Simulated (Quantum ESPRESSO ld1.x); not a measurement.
All-electron atom: the curium ion Cm2+ in [Xe] 4f14 5d10 5f8 6p6 7s2 (not the ground configuration).

Method: scalar-relativistic Kohn-Sham, LDA (Slater exchange, VWN5 correlation), spin-polarised, spherical densities, point nucleus; open shells are filled with parallel spins first; computed with ld1.x of Quantum ESPRESSO 7.5.

Energy parts (eV):
total: -849158.6
kinetic: 1019814.4
electron-nucleus: -2167407.8
Hartree: 311888.6
exchange-correlation: -13453.8

Orbitals (lengths in bohr, moments of r in powers of bohr):
orbital	occ.	eigenvalue (eV)	<r^4>
1s down	1	-128913	1.550e-07
1s up	1	-128913	1.550e-07
2s up	1	-24524.0	0.00002079
2s down	1	-24524.0	0.00002079
2p up	3	-20040.8	0.00001986
2p down	3	-20040.8	0.00001986
3s up	1	-6293.78	0.0007324
3s down	1	-6293.07	0.0007323
3p up	3	-5063.24	0.0009056
3p down	3	-5062.50	0.0009055
3d up	5	-4070.25	0.0007029
3d down	5	-4069.65	0.0007027
4s up	1	-1660.41	0.01449
4s down	1	-1659.88	0.01449
4p up	3	-1259.49	0.02063
4p down	3	-1259.00	0.02062
4d up	5	-882.234	0.02557
4d down	5	-881.696	0.02553
4f up	7	-490.897	0.02747
4f down	7	-490.145	0.02736
5s up	1	-395.530	0.2469
5s down	1	-393.207	0.2449
5p up	3	-268.873	0.4145
5p down	3	-265.961	0.4107
5d up	5	-142.882	0.8167
5d down	5	-139.462	0.8121
6p up	3	-46.7531	12.73
6p down	3	-44.3190	13.76
5f up	7	-28.6255	5.308
5f down	1	-25.2213	6.223
7s up	1	-18.8778	159.7
7s down	1	-18.3826	171.8

The highest occupied level is 7s down at -18.383 eV. Summed over all electrons, <r^2> = 68.81 bohr^2, which gives a Langevin (diamagnetic) susceptibility term of -54.5 x 10^-6 cm^3/mol.

Timing: the run behind this took 1 s of wall time on one thread (processor not recorded).
